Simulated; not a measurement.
A set of 12 reactions (ligand exchange), with CCSD(T)/CBS values in kJ/mol:

| reaction | ΔE |
| --- | --- |
| `F[SiH2]CBr` + `N[Si](O)(O)F` → `O[Si](O)(F)N[SiH2]F` + `CBr` | -80.8 |
| `F[CH2][Al]1[CH2][CH2]1` + HBr → `[Br][Al]1[CH2][CH2]1` + `CF` | -189.6 |
| `F[Si](Cl)(Cl)[SiH2]Cl` + `O[SiH3]` → `F[Si](Cl)(Cl)O[SiH3]` + `[SiH3]Cl` | -140.4 |
| `C[CH](C)[Zn][Cl]` + `CNC` → `C[N](C)[Zn][Cl]` + `CCC` | -31.4 |
| `C[S][Hf]([OH])([S]C)[S]C` + CH₃SH → `C[S][Hf]([S]C)([S]C)[S]C` + H₂O | 41.7 |
| `COB(C)[SiH3]` + `O[SiH3]` → `COB(C)O[SiH3]` + SiH₄ | -159.1 |
| `O[Si](S)(Cl)Br` + H–F → `O[Si](F)(Cl)Br` + H₂S | -81.8 |
| `[BH2][Al]([CH3])[SiH2]F` + `N[SiH](O)O` → `O[SiH](O)N[SiH2]F` + `[BH2][AlH][CH3]` | -83.9 |
| `C[SiH2][SiH](Cl)Cl` + `S[SiH2]Cl` → `C[SiH2]S[SiH2]Cl` + `Cl[SiH2]Cl` | -66.9 |
| `[F][Ge]([F])([F])[O][SiH3]` + NH₃ → `[NH2][Ge]([F])([F])[F]` + `O[SiH3]` | 25.1 |
| `CCBCF` + H₂Se → `CCB[SeH]` + `CF` | -87.5 |
| `CS[SiH2]N` + H₂S → `CS[SiH2]S` + NH₃ | -11.3 |

Isolated molecules relaxed with PBE0-D4/def2-TZVP; ΔE leaves out vibrations. CCSD(T)/CBS adds triple-zeta CCSD(T) − MP2 to the extrapolated MP2 energy (def2 sets, frozen cores). This one scheme is used for every species. Functionals use def2-TZVPP. B3LYP here is the variant with VWN-RPA as its local correlation; programs differ in this. Elements past krypton have def2 core potentials. For Br, Ge, Hf, Se outer-core shells are correlated without core-valence functions, which leaves a few kJ/mol of doubt a bond. Scalar relativity is left out up to krypton. Each species was taken in one conformer, which may not be the lowest. Close contacts that the SMILES don't draw, and that count in the energies: Al···F 2.09 Å in `F[CH2][Al]1[CH2][CH2]1`; H···Hf 2.72 Å in `C[S][Hf]([S]C)([S]C)[S]C`.

Give the mean, mean absolute and largest difference (level minus CCSD(T)/CBS, kJ/mol) for: PBE-D4, B3LYP-D4, ωB97X-V, ωB97M-V, PBE, r2SCAN, PBE0, B3LYP, MP2/def2-TZVPP, SCS-MP2/def2-TZVPP, SCS-MP2/def2-QZVPP, HF/CBS(def2), MP2/CBS(def2), CCSD/CBS(def2). (Best estimate.)

The calculation gave: 
```tsv
level	mean	mean absolute	largest
PBE-D4	8.9	11.9	31.0
B3LYP-D4	2.0	3.6	7.6
ωB97X-V	2.7	4.1	16.2
ωB97M-V	1.3	4.9	12.4
PBE	9.8	12.3	30.4
r2SCAN	2.3	3.9	9.4
PBE0	5.6	7.8	17.2
B3LYP	3.5	7.0	24.8
MP2/def2-TZVPP	-4.1	4.8	-9.1
SCS-MP2/def2-TZVPP	-3.5	5.5	-10.5
SCS-MP2/def2-QZVPP	-3.4	4.9	-9.7
HF/CBS(def2)	-7.4	19.5	37.6
MP2/CBS(def2)	-3.7	5.1	-9.8
CCSD/CBS(def2)	-0.4	2.9	8.8
```

The largest T1 diagnostic in the set is 0.015, for `C[S][Hf]([S]C)([S]C)[S]C` (customary mark 0.02).

CCSD(T)/CBS is a level of theory with its own doubt, and the functionals carry their triple-zeta basis error, so these figures describe this set and don't rank the functionals.

Wall times of runs on species here (2 to 21 atoms): PBE-D4/def2-TZVPP single point (43 runs), 0.2 to 15 s each on 2 to 8 threads, plus one NVIDIA H100 GPU for 5 of the runs; B97M-V/def2-TZVPP single point (38 runs), 0.45 to 15 s each on 2 to 8 threads, plus one NVIDIA H100 GPU for 2 of the runs; MP2/def2-QZVPP single point (30 runs), 4.3 to 37 s each on 2 to 4 threads, plus one NVIDIA H100 GPU for 5 of the runs; PBE0-D4/def2-TZVP vibrational analysis (36 runs), 0.8 s to 4.3 min each on 2 to 8 threads. They ran on various AMD EPYC, Arm Neoverse and Intel Xeon processors (where recorded). Some hosts and some GPUs were shared, so the times are rough. The program was a development build.
